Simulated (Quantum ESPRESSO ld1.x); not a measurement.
No+, 101 electrons, occupied as [Rn] 5f14 7s0.5 6d0.5 (fractional occupations, a model configuration). Calculated with ld1.x of Quantum ESPRESSO 7.5: Dirac Kohn-Sham, BLYP, spin-unpolarised, spherical densities, point nucleus; open shells fill j = l - 1/2 first.

Radial electron density D(r) = 4 pi r^2 rho(r):

```
   r/bohr * D(r) (the largest magnitude, 202, reaches the edge; | marks zero)
 0.000683 |      *
0.0008015 |        *
0.0009406 |          *
 0.001113 |            *
 0.001306 |               *
 0.001545 |                 *
 0.001813 |                     *
 0.002127 |                        *
 0.002516 |                            *
 0.002953 |                                *
 0.003465 |                                    *
 0.004099 |                                       *
  0.00481 |                                          *
 0.005645 |                                            *
 0.006678 |                                             *
 0.007836 |                                             *
  0.00927 |                                            *
  0.01088 |                                          *
  0.01277 |                                        *
   0.0151 |                                       *
  0.01772 |                                       *
   0.0208 |                                          *
   0.0246 |                                               *
  0.02887 |                                                   *
  0.03388 |                                                      *
  0.04008 |                                                     *
  0.04703 |                                                  *
  0.05563 |                                             *
  0.06529 |                                            *
  0.07661 |                                               *
  0.09063 |                                                    *
   0.1064 |                                                      *
   0.1248 |                                                 *
   0.1476 |                                        *
   0.1733 |                                   *
    0.205 |                                     *
   0.2405 |                                        *
   0.2822 |                                      *
   0.3339 |                            *
   0.3918 |                   *
   0.4598 |               *
   0.5439 |              *
   0.6383 |             *
    0.749 |           *
   0.8861 |        *
     1.04 |      *
     1.23 |    *
    1.443 |  *
    1.694 | *
    2.004 |*
    2.351 |*
    2.759 *
    3.264 *
    3.831 *
    4.495 *
    5.318 *
     6.24 *
    7.382 *
    8.663 *
    10.17 *
```

D(r) has 5 maxima, at r = 0.00706, 0.0358, 0.102, 0.246, 0.548 bohr, and minima at 0.0155, 0.0632, 0.177, 0.518 bohr, inside which lie 2.14, 10.73, 30.23, 64.47 electrons.

The calculation behind this took 1.1 s of wall time on one thread (processor not recorded).
